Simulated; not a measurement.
All-electron atom: Md25+ in [Xe] 4f14 5d8 (the NIST ground configuration). Method: scalar-relativistic Kohn-Sham, r2SCAN, spin-polarised, spherical densities, finite nucleus; open shells are filled with parallel spins first (spin-orbit coupling, left out, can overturn this in heavy ions); meta-GGA in the generalised Kohn-Sham scheme; Fermi nuclear charge, rms radius 5.89 fm (estimated from 0.836 A^(1/3) + 0.57 fm); computed with a radial shooting solver on a logarithmic mesh with Libxc functionals.

Normalised radial functions P(r) = r R(r), r in bohr:

```
   r/bohr * 5s down, o 5d down (the largest magnitude, 1.61, reaches the edge; | marks zero, & curves that meet)
 0.001097                             o   *
 0.001429                             o   *
  0.00186                             o    *
 0.002422                             o    *
 0.003154                             o     *
 0.004107                             o     *
 0.005348                             o     *
 0.006963                             o    *
  0.00914                             o  *
   0.0119                             |&
   0.0155                           * |o
  0.02018                       *     | o
  0.02628                     *       |  o
  0.03421                     *       |    o
  0.04455                        *    |      o
  0.05801                             | *       o
  0.07554                             |        * o
  0.09836                             |        o  *
   0.1281                             | o  *
   0.1668                    * o      |
   0.2172            *  o             |
   0.2828                 o  *        |
   0.3682                             |o          *
   0.4794                             |                o         *
   0.6243                             |                        &
   0.8129                             |            *      o
    1.059                             |   *    o
    1.378                             * o
    1.795                             &
```

5s down: eigenvalue -1058.7 eV, 4 radial nodes at r = 0.0129, 0.0544, 0.141, 0.318 bohr, <r> = 0.541 bohr, 90 % of the charge inside 0.757 bohr. 5d down: eigenvalue -717.49 eV, 2 radial nodes at r = 0.137, 0.362 bohr, <r> = 0.657 bohr, 90 % of the charge inside 0.932 bohr.

Time and hardware: the calculation behind this took 0.35 s of wall time on one thread (processor not recorded).
